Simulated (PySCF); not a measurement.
**Computed structure and properties of Ra(NH2)2**

System: Ra(NH2)2 (singlet); start: displaced along the imaginary mode (C2). Method: PySCF 2.14.0, RKS PBE0, Ra CRENBL with ECP78, N def2-SVP, H def2-SVP; non-relativistic Hamiltonian with scalar-relativistic core potentials where named; density fitting; no spin-orbit coupling.

Input of the relaxation:

```python
mol = gto.M(atom='''
Ra     0.00000    -0.00000    -0.18148
N      2.09339     0.00423     1.21855
H      2.33881    -0.76885     1.89244
H      2.67520     0.82681     1.52709
N     -2.09339    -0.00423     1.21855
H     -2.33881     0.76885     1.89244
H     -2.67520    -0.82681     1.52709''',
    basis={'Ra': 'CRENBL', 'N': 'def2-SVP', 'H': 'def2-SVP'},
    ecp={'Ra': 'CRENBL'},
    charge=0, spin=0)
mf = dft.RKS(mol, xc='PBE0')
mf.grids.atom_grid = (50, 194)
mf = mf.density_fit()  # fitting sets: Ra AutoAux, N def2-universal-JKFIT, H def2-universal-JKFIT
mf.conv_tol = 1e-08; mf.max_cycle = 55
mf.kernel(dm0)  # dm0: converged density of the start geometry
# quasi-Newton relaxation in Cartesian coordinates to a largest gradient under 0.00045 Eh/bohr, steps kept in the point group
```

Run from Python with OMP_NUM_THREADS=2; the lines above give its settings. Where DIIS fails, smearing, a level shift and second-order steps follow.
It took 64 s on 2 threads of Arm Neoverse V1 (shared host), from the converged density of the start.

Course of the relaxation:

| step | energy above end (eV) | largest force component within the symmetry (eV/Å) |
| --- | --- | --- |
| 0 | 0.3012 | 1.088 |
| 1 | 0.2091 | 0.097 |
| 2 | 0.1879 | 0.236 |
| 3 | 0.1788 | 0.470 |
| 4 | 0.1652 | 0.493 |
| 5 | 0.1374 | 0.318 |
| 6 | 0.1063 | 0.402 |
| 7 | 0.0778 | 0.564 |
| 20 | 0.0026 | 0.057 |
| 21 | 0.0007 | 0.048 |
| 22 | 0.0004 | 0.062 |
| 23 | 0.0005 | 0.089 |
| 24 | 0.0000 | 0.012 |
| 25 | 0.0000 | 0.009 |
(The steps between are left out.)

Relaxed geometry (C2v):

```xyz
7

Ra    0.0000    0.0000   -0.2438
N     1.9708    0.1509    1.2755
H     1.9119    0.1592    2.2975
H     2.9761    0.2069    1.0961
N    -1.9708   -0.1509    1.2755
H    -1.9119   -0.1592    2.2975
H    -2.9761   -0.2069    1.0961
```

```csv
contact,Å
Ra1–N2 (NH2),2.493
Ra1–N5 (NH2),2.493
```

On the finer grid (75, 302):

| Quantity | Value |
| --- | --- |
| HOMO | -4.70 eV |
| LUMO | -1.28 eV |
| Dipole about the centre of mass | 5.88 D |
| Set of Mulliken populations of Ra1 outside the core potential | s 2.14, p 6.10, d 0.78 |
| D3(BJ) dispersion energy (not in the energies) | -0.088 eV |

```json
{"atom": "Ra1", "Mulliken (e)": "0.98", "Löwdin (e)": "0.78", "spin (e)": "0.00"}
{"atom": "N2", "Mulliken (e)": "-0.68", "Löwdin (e)": "-0.48", "spin (e)": "0.00"}
{"atom": "H3", "Mulliken (e)": "0.10", "Löwdin (e)": "0.05", "spin (e)": "0.00"}
{"atom": "H4", "Mulliken (e)": "0.09", "Löwdin (e)": "0.04", "spin (e)": "0.00"}
{"atom": "N5", "Mulliken (e)": "-0.68", "Löwdin (e)": "-0.48", "spin (e)": "0.00"}
{"atom": "H6", "Mulliken (e)": "0.10", "Löwdin (e)": "0.05", "spin (e)": "0.00"}
{"atom": "H7", "Mulliken (e)": "0.09", "Löwdin (e)": "0.04", "spin (e)": "0.00"}
```

On the grid (50, 194), as all that follows. Harmonic modes: a minimum; lowest 86 cm⁻¹ (negative: unstable), highest 3575 cm⁻¹, zero-point energy 1.243 eV.

Taking off one NH2 (charge -1, singlet; the rest: singlet) in vacuum, both parts rigid, costs 8.47 eV; the small basis without counterpoise inflates it. Most of it is the attraction of opposite charges; other ways to part are cheaper, and one spin state was tried for the rest.

Rigid scan of NH2 along the line from its metal:

| distance to N2 (Å) | energy (eV) |
| --- | --- |
| 2.19 | 0.618 |
| 2.29 | 0.243 |
| 2.39 | 0.054 |
| 2.49 | 0.000 |
| 2.59 | 0.043 |
| 2.69 | 0.152 |
| 2.89 | 0.493 |
| 3.19 | 1.120 |
| 3.59 | 1.940 |
| 4.09 | 2.720 |

One start shape was tried, so this needn't be the lowest isomer.
